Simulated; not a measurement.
Results of a calculation; reference values are marked as such.
Po+, 83 electrons, occupied as [Xe] 4f13 5d10 6s2 6p4 (not the ground configuration). Code: a radial shooting solver on a logarithmic mesh with Libxc functionals. Model: Dirac Kohn-Sham, PBEsol, spin-unpolarised, spherical densities, point nucleus; open shells fill j = l - 1/2 first.

Normalised radial functions P(r) = r R(r) (large component), r in bohr:

```
   r/bohr * 6p1/2 (the largest magnitude, 0.753, reaches the edge; | marks zero)
  0.00128                             *
 0.001491                             *
 0.001735                             *
 0.002004                             *
 0.002333                             *
 0.002716                             |*
 0.003162                             |*
 0.003681                             |*
 0.004285                             |*
 0.004989                             |*
 0.005808                             |*
 0.006761                             |*
 0.007871                             | *
 0.009163                             | *
  0.01067                             | *
  0.01242                             |  *
  0.01446                             |  *
  0.01683                             |   *
  0.01959                             |   *
  0.02263                             |   *
  0.02634                             |   *
  0.03067                             |   *
   0.0357                             |   *
  0.04156                             |  *
  0.04838                             | *
  0.05633                             |*
  0.06557                            *|
  0.07634                          *  |
  0.08887                        *    |
   0.1035                       *     |
   0.1204                       *     |
   0.1402                        *    |
   0.1632                           * |
     0.19                             | *
   0.2212                             |    *
   0.2555                             |       *
   0.2974                             |        *
   0.3463                             |      *
   0.4031                             | *
   0.4693                         *   |
   0.5463                   *         |
    0.636                *            |
   0.7404                *            |
   0.8619                     *       |
    1.003                             *
    1.168                             |        *
     1.36                             |                *
    1.583                             |                       *
    1.843                             |                          *
    2.146                             |                          *
    2.498                             |                       *
    2.885                             |                   *
    3.358                             |             *
     3.91                             |        *
    4.551                             |     *
    5.299                             |  *
    6.168                             |*
    7.181                             *
     8.36                             *
```

6p1/2: eigenvalue -16.523 eV, 4 radial nodes at r = 0.0607, 0.179, 0.423, 1.01 bohr, <r> = 2.30 bohr, 90 % of the charge inside 3.37 bohr.

The calculation behind this took 0.24 s (wall time) on one thread of Arm Neoverse N1. The host was shared with other jobs.
